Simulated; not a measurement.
Coupled-cluster diagnostics for V(CH2)F3 (CH₂F₃V).

Geometry of the singlet (r2SCAN-D4/def2-SVP):

Cartesian coordinates in Å:
```
V 0.025 0.567 -0.424
C 0.113 -0.847 0.632
H 0.095 -0.733 1.727
H 0.096 -1.865 0.214
F 0.661 0.096 -1.932
F 0.665 1.879 0.455
F -1.656 0.904 -0.672
```

Correlated methods freeze 9 core orbitals; core or outer-core shells of V are correlated, in sets that lack core-valence functions. The geometry of the singlet was relaxed on an unsound state (restricted singlet, unstable towards broken spin symmetry at other levels and untested here).

(1) Estimate the CCSD(T) correlation energy, the shares of MP2 and (T), T1 and the reference's ⟨S²⟩ for: charge 0, singlet, own geometry in def2-TZVP; and the rough time on 4 threads of Arm Neoverse V2 on a shared host.

Answers

(1) 
```tsv
state	basis	correlation (eV)	MP2 share (%)	(T) share (%)	T1	⟨S²⟩ (pure)	wall time	remarks
charge 0, singlet, own geometry	def2-TZVP	-40.362	95.1	5.1	0.049	0.00 (0.00)	97 s	restricted SCF unstable
```
Customary marks for T1 are 0.02 (closed shells), 0.045 (open shells) and about 0.05 (3d metals). T1 exceeds 0.02 in 1 of 1 rows and 0.045 in 1; the higher it lies, the less the single-reference result can be trusted.
